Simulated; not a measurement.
A set of 12 reactions (isomerisation), with CCSD(T)/CBS values in kJ/mol:

| reaction | ΔE |
| --- | --- |
| `CC1=NC=C1` → `C=NC#CC` | -75.3 |
| `C=CC(=C)CC` → `C1C[C@@H]2C[C@@H]2C1` | -29.8 |
| `C=C(F)[SiH2]O` → `C=CO[SiH2]F` | -162.2 |
| `C=C(F)B[SiH3]` → `C[C@H]1B[Si@@H]1F` | -125.8 |
| `CC(C)CC(=O)O` → `CCC(C)C(=O)O` | 2.0 |
| `C=CCOC=C` → `CC1C=COC1` | -82.0 |
| `[SiH3]C[O][SbH2]` → `C[SiH](O)[SbH2]` | -246.2 |
| `CC1BN1` → `BC(C)=N` | 48.4 |
| `C=NC(F)OC` → `CN1COC1F` | 14.0 |
| `BSCB[SiH3]` → `BS[SiH2]BC` | -102.8 |
| `BS[SiH](C)Cl` → `CS[SiH2]BCl` | 178.9 |
| `[SiH3]C1=NC1` → `C1=C[SiH2]N1` | -137.6 |

Computed with an electronic-structure code on PBE0-D4/def2-TZVP structures; ΔE is electronic, products minus reactants. CCSD(T)/CBS adds triple-zeta CCSD(T) − MP2 to the extrapolated MP2 energy (def2 sets, frozen cores). Functionals use def2-TZVPP. def2 core potentials past Kr. For Sb outer-core shells are correlated without core-valence functions, which leaves a few kJ/mol of doubt a bond. Each species was taken in one conformer, which may not be the lowest.

(1) Give the mean, mean absolute and largest difference (level minus CCSD(T)/CBS, kJ/mol) for: PBE-D4, ωB97X-V, ωB97M-V, B2PLYP, r2SCAN, PBE0, MP2/def2-TZVPP, SCS-MP2/def2-TZVPP, CCSD/def2-TZVPP, CCSD(T)/def2-TZVPP, HF/def2-QZVPP, SCS-MP2/def2-QZVPP, MP2/CBS(def2), CCSD/CBS(def2). (Best estimate.)

The largest T1 diagnostic in the set is 0.019, for `CC1=NC=C1` (customary mark 0.02).

CCSD(T)/CBS is a level of theory with its own doubt, and the functionals carry their triple-zeta basis error, so these figures describe this set and don't rank the functionals.

Results:

(1) Computed: 
| level | mean | mean absolute | largest |
| --- | --- | --- | --- |
| PBE-D4 | -0.6 | 7.7 | 17.0 |
| ωB97X-V | -0.1 | 9.5 | -29.6 |
| ωB97M-V | 0.1 | 4.3 | -13.4 |
| B2PLYP | 1.3 | 6.6 | -26.6 |
| r2SCAN | -2.0 | 4.2 | -23.4 |
| PBE0 | -3.7 | 8.3 | -26.6 |
| MP2/def2-TZVPP | -5.4 | 9.0 | -20.5 |
| SCS-MP2/def2-TZVPP | -0.7 | 4.6 | -13.7 |
| CCSD/def2-TZVPP | 0.4 | 3.6 | 13.8 |
| CCSD(T)/def2-TZVPP | 0.9 | 2.6 | 8.4 |
| HF/def2-QZVPP | 4.6 | 17.1 | 64.5 |
| SCS-MP2/def2-QZVPP | -1.3 | 3.9 | -12.7 |
| MP2/CBS(def2) | -6.3 | 10.4 | -22.3 |
| CCSD/CBS(def2) | -0.5 | 2.1 | 8.2 |

Wall-clock times of runs on species here (9 to 17 atoms): PBE-D4/def2-TZVPP single point (24 runs), 1 to 9.5 s each on 2 to 4 threads, plus one NVIDIA H100 GPU for 4 of the runs; wB97X-V/def2-TZVPP single point (24 runs), 2.5 to 17 s each on 2 to 4 threads, plus one NVIDIA H100 GPU for 4 of the runs; MP2/def2-QZVPP single point (24 runs), 4.8 to 59 s each on 2 to 4 threads, plus one NVIDIA H100 GPU for 4 of the runs; CCSD(T)/def2-TZVPP single point (24 runs), 8 s to 19 min each on 2 to 4 threads, plus one NVIDIA H100 GPU for 4 of the runs. They ran on various AMD EPYC, Arm Neoverse and Intel Xeon processors. The hosts and some GPUs were shared, and the program was a development build.
